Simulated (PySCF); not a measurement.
Species: 3-bromothiophene, C₄H₃BrS.
Atom-mapped SMILES: `[Br:1][c:2]1[cH:3][cH:4][s:5][cH:6]1` (hydrogens: H7 on C3; H8 on C4; H9 on C6)

Computed with PySCF at wB97X-D/pcSseg-2, non-relativistic, on one gas-phase PBE0-D3(BJ)/def2-TZVP geometry that isn't relaxed in the solvent. The solvent is an IEF-PCM continuum (van der Waals radii × 1.2). The model holds no explicit solvent molecules, cavitation or dispersion. Spin–orbit coupling is left out although an atom past zinc is present.

Gas phase at wB97X-D/pcSseg-2: HOMO -8.70 eV, LUMO 0.95 eV, dipole 1.34 D.

Task: What does the continuum do to the energy, the frontier levels and the dipole at wB97X-D/pcSseg-2 in chloroform?

Result: 
```
   solvent      ε  E(solvent) − E(gas) (kJ/mol)  polarisation term (kJ/mol)  distortion of the solute (kJ/mol)  HOMO (eV)  LUMO (eV)  dipole (D)
chloroform  4.711                         -9.05                       -9.81                               0.76      -8.67       1.04        1.66
```

The first energy column is the sum of the next two and covers electrostatics alone.

Task: Which radius a makes the point-dipole formula ΔE = −[(ε − 1)/(2ε + 1)]·μ²/a³ give the value in chloroform, with the gas-phase dipole?

Result: μ = 0.525 au and |ΔE| = 0.00345 Eh give a = 1.62 Å; the farthest nucleus lies 2.75 Å from the centroid of the nuclei, so such a sphere wouldn't even hold the nuclei. The formula assumes a rigid point dipole at the centre of a sphere.

On one thread, Arm Neoverse V1 (aarch64), no GPU (shared host), this took 55 s and 1.5 GiB of memory at its peak. This is the whole shielding run at wB97X-D/pcSseg-2 in chloroform, SCF included.

wB97X-D is run here without its empirical dispersion term; that term would change no orbital, density or response property at a fixed geometry.
